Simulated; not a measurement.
Reactions of Cl₂F₂Ge (`[F][Ge]([F])([Cl])[Cl]`).

Program: an electronic-structure code. Geometries: PBE0-D4/def2-TZVP. ΔE: electronic, gas phase. CCSD(T)/CBS adds triple-zeta CCSD(T) − MP2 to the extrapolated MP2 energy (def2 sets, frozen cores). This one scheme is used for every species. Functionals use def2-TZVPP. B3LYP here is the variant with VWN-RPA as its local correlation; programs differ in this. Elements past krypton have def2 core potentials. For Cd, Ga, Ge, I, Sn, Zr outer-core shells are correlated without core-valence functions, which leaves a few kJ/mol of doubt a bond. Scalar relativity is left out up to krypton. One conformer a species, not always the lowest.

```
                                                                                                                       reaction  MP2/CBS(def2) (eV)  B3LYP-D4 (eV)  ωB97M-V (eV)  CCSD/CBS(def2) (eV)  CCSD(T)/CBS(def2) (eV)
                                  `[F][Ge]([F])([Cl])[Cl]` + `O=C=[N][SnH2][F]` → `O=C=[N][Ge]([F])([Cl])[Cl]` + `[F][SnH2][F]`                0.04           0.02          0.05                 0.05                    0.04
                                `[F][Ge]([F])([Cl])[Cl]` + `N#[C][Ga]([F])[F]` → `N#[C][Ge]([F])([F])[Cl]` + `[F][Ga]([F])[Cl]`               -0.09          -0.09         -0.08                -0.10                   -0.10
                                 `[F][Ge]([F])([Cl])[Cl]` + `F[SiH2][SiH](F)S` → `[F][Ge]([SH])([Cl])[Cl]` + `F[SiH2][SiH](F)F`               -0.75          -0.73         -0.69                -0.75                   -0.73
                         `[F][Ge]([F])([Cl])[Cl]` + `CC(C)(C)N[Si](F)(F)F` → `CC(C)(C)[NH][Ge]([F])([Cl])[Cl]` + `F[Si](F)(F)F`               -0.58          -0.39         -0.40                -0.51                   -0.53
                                          `[F][Ge]([F])([Cl])[Cl]` + `[CH3][Cd][F]` → `[CH3][Ge]([F])([F])[Cl]` + `[F][Cd][Cl]`               -0.66          -0.66         -0.70                -0.82                   -0.76
                                                 `[F][Ge]([F])([Cl])[Cl]` + `NC(F)OCS` → `[F][Ge]([SH])([Cl])[Cl]` + `NC(F)OCF`                0.12           0.01          0.05                 0.09                    0.09
                                      `[F][Ge]([F])([Cl])[Cl]` + `C#[C][AlH][OH]` → `C#[C][Ge]([F])([F])[Cl]` + `[OH][AlH][Cl]`               -0.63          -0.55         -0.56                -0.62                   -0.61
`[F][Ge]([F])([Cl])[Cl]` + `C[N](C)[Zr]([F])([F])[NH]C(C)(C)C` → `CC(C)(C)[NH][Ge]([F])([Cl])[Cl]` + `C[N](C)[Zr]([F])([F])[F]`               -0.86          -0.87         -0.89                -0.87                   -0.84
                                                            `[F][Ge]([F])([Cl])[Cl]` + `C#N` → `N#[C][Ge]([F])([Cl])[Cl]` + H–F                0.52           0.63          0.64                 0.59                    0.56
                                                  `[F][Ge]([F])([Cl])[Cl]` + `C=C(I)NC` → `[F][Ge]([Cl])([Cl])[I]` + `C=C(F)NC`                0.16          -0.08         -0.06                 0.04                    0.08
```

Largest T1 diagnostic: 0.016, for `C[N](C)[Zr]([F])([F])[F]`.

Wall times of runs on species here (2 to 27 atoms): PBE0-D4/def2-TZVPP single point (29 runs), 0.15 to 15 s each on 2 to 11 threads, plus one NVIDIA H100 GPU for 4 of the runs; B3LYP-D4/def2-TZVPP single point (29 runs), 0.25 to 40 s each on 2 to 11 threads, plus one NVIDIA H100 GPU for 4 of the runs; B97M-V/def2-TZVPP single point (27 runs), 0.45 to 15 s each on 2 to 11 threads, plus one NVIDIA H100 GPU for 4 of the runs; PBE0-D4/def2-TZVP relaxation (29 runs), 0.76 to 71 s each on 2 to 11 threads, plus one NVIDIA H100 GPU for 7 of the runs; CCSD(T)/def2-TZVPP single point (29 runs), 0.25 s to 5.9 min each on 2 to 11 threads, plus one NVIDIA H100 GPU for 8 of the runs; PBE0-D4/def2-TZVP vibrational analysis (23 runs), 1.2 s to 3 min each on 2 to 4 threads, plus one NVIDIA H100 GPU for 3 of the runs. They ran on various AMD EPYC, Arm Neoverse and Intel Xeon processors (where recorded). Some hosts and some GPUs were shared with other jobs. The program was a development build.
